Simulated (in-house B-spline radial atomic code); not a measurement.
Inner levels of californium as electrons are removed. A shift is the extra binding of the orbital against the neutral atom ([Rn] 5f10 7s2). Computed with an all-electron radial atomic-structure program (B-spline basis): non-relativistic Hartree-Fock, average of the configuration, point nuclei.

This level leaves out relativity, spin-orbit splitting included, which matters for heavy ions.

```tsv
ion	configuration	shift of 1s (eV)	radius of 1s (bohr)	Σ<r²> (bohr²)	change of density at nucleus (bohr⁻³)
Cf87+	[Ne] 3s1	8852.16	0.015411	0.055008	-9180.58
Cf88+	[He] 2s2 2p6	9091.79	0.015411	0.030592	-18632.3
Cf89+	[He] 2s2 2p5	9680.39	0.015404	0.026946	-17865.3
Cf90+	[He] 2s2 2p4	10273.1	0.015397	0.023365	-17091.2
Cf91+	[He] 2s2 2p3	10869.8	0.01539	0.019846	-16310.1
Cf92+	[He] 2s2 2p2	11470.7	0.015383	0.016389	-15522
Cf93+	[He] 2s2 2p1	12075.6	0.015376	0.012992	-14726.8
Cf94+	[He] 2s2	12684.6	0.015369	0.0096543	-13924.5
Cf95+	[He] 2s1	13205.8	0.015368	0.0051159	-49528.2
Cf96+	1s2	13729.6	0.015365	0.00062985	-85589.5
Cf97+	1s1	15391.7	0.015306	0.00031237	-381109
```

Timing: 12 timed runs behind this took 0.01 to 0.13 s of wall time each (median 0.03 s), on one thread (processor not recorded).
